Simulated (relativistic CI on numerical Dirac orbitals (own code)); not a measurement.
What each ingredient does to the levels of Lv99+

Base calculation: Dirac-Coulomb-Breit CI, separate exchange-only KLI orbitals for each configuration, a model potential for QED, unscaled Slater integrals.

Configuration list (outside the closed core [Ne]): 3s²3p⁵, 3s²3p⁴3d, 3s3p⁶, 3s3p⁵3d, 3s3p⁴3d², 3p⁶3d, 3s²3p⁴4s, 3s²3p³3d4p, 3s²3p⁴4p, 3s3p⁴3d4s, 3s²3p⁴4d, 3s²3p⁴4f, 3p⁶4s, 3s3p⁵4s, 3p⁶4p, 3s3p⁵4p, 3s²3p⁴5s, 3s²3p³4s4p, 3s3p⁵4d, 3p⁵3d4p, 3s²3p⁴5p, 3s3p⁵4f, 3s²3p⁴5d, 3s²3p⁴5f, 3s²3p⁴5g, 3s3p⁴4s², 3s²3p⁴6s, 3s²3p⁴6p, 3s²3p³3d², 3s²3p²3d³, 3s3p³3d³, 3s²3p²3d²4s, 3s²3p²3d²4p, 3s²3p²3d²4d, 3p⁵3d², 3p⁴3d³, 3p⁴3d²4s, 3p⁴3d²4p, 3p⁴3d²4d, 3s²3p³3d4s, 3s3p³3d²4s, 3s²3p²3d4s², 3s²3p²3d4s4p, 3s²3p²3d4s4d, 3s²3p³4s², 3s3p³3d4s², 3s²3p²4s²4p, 3s²3p²4s²4d, 3p⁵3d4s, 3p⁴3d4s², 3p⁴3d4s4p, 3p⁴3d4s4d, 3s²3p³4p², 3s²3p²3d4p², 3s3p³3d4p², 3s²3p²4s4p², 3s²3p²4p³, 3s²3p²4p²4d. Double excitations out of closed p, d and f shells are left out; levels of such configurations are missing from the list, as are those of other unlisted configurations, and high levels can miss mixing partners. These lack a partner that the ground configuration has and come out too high: 3s²3p⁴4f, 3s3p⁵4p, 3s²3p⁴5s, 3s3p⁵4d, 3s²3p⁴5p.

The lowest level and the first level of each name with at least 55 % of one term (blank where a level has no safe partner in the second run):

```
         Level  Base (eV)  Shift (eV)
 3s²3p⁵ ²P°3/2       0.00        0.00
3s²3p⁴3d ⁴F9/2    1053.50       +6.30
3s²3p⁴3d ²P1/2    1073.86       +6.31
3s²3p⁴3d ²D5/2    1108.01       +6.33
```

At this charge energies of transitions that change n are usually good to better than 1 %, and those within a shell (Δn = 0) to a few per cent.

(1) One thing was changed in a second run, which moved the levels as shown. Which?
A. configuration mixing switched off
B. Breit term removed
C. QED terms removed
D. P86 correlation estimate

Results:

(1) C. QED terms removed. QED shifts follow the density of s (and p1/2) electrons at the nucleus, so configurations move by their count of such electrons; where none moves, the smaller shifts of p3/2 electrons and of j = l + 1/2 against j = l − 1/2 set the pattern.

LS names give the leading component of a level, which can be under half, so a name can repeat, a term be missing and a line seem to break the LS rules.

Timing: of two timed runs behind this, the shorter took 17 s of wall time and the longer 22 s, on one thread of Arm Neoverse N1. The hosts were shared with other jobs.
